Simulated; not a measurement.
[closo-1-CB4 (H on C)]- (CH₅B₄⁻), relaxed as a singlet with RKS B3LYP-D4/def2-SVPD, starting from the GFN2-xTB geometry. Force threshold 0.02 eV/Å.

Start:

Cartesian coordinates in Å:
```
B 0.713 0.403 -0.689
B 0.131 -0.990 0.388
B 0.703 0.438 0.946
B -0.810 0.608 0.348
C -0.622 -0.387 -0.838
H 1.394 0.781 -1.606
H 0.164 -2.159 0.668
H -1.231 -0.767 -1.659
H 1.380 0.860 1.857
H -1.822 1.214 0.584
```

Question: Estimate the energy that the relaxation releases and the steps that it takes.

Answer: 8.4 kJ/mol, in 5 steps; 12 s on 2 threads of Intel Xeon Platinum 8259CL on a shared host. No frequencies were taken in this run, so the end may be a saddle point.

Question: Does the start keep its bonding and symmetry?

Answer: By distances, no bond broke or formed. The bond that changes most is B1–B3, from 1.64 to 1.67 Å (atoms count from 1). Point group C3v at the start, C3v at the end, both within 0.05 Å.

Question: Predict the relaxed structure.

Answer: 
```xyz
10

B     0.687    0.387   -0.708
B     0.110   -0.991    0.358
B     0.717    0.446    0.965
B    -0.820    0.589    0.318
C    -0.645   -0.402   -0.868
H     1.422    0.798   -1.573
H     0.190   -2.146    0.704
H    -1.252   -0.780   -1.685
H     1.390    0.865    1.871
H    -1.799    1.232    0.619
```
Bond lengths: 6 × B–B 1.67 to 1.83 Å; 3 × B–C 1.56 Å; 4 × B–H 1.20 to 1.21 Å; 1 × C–H 1.09 Å.
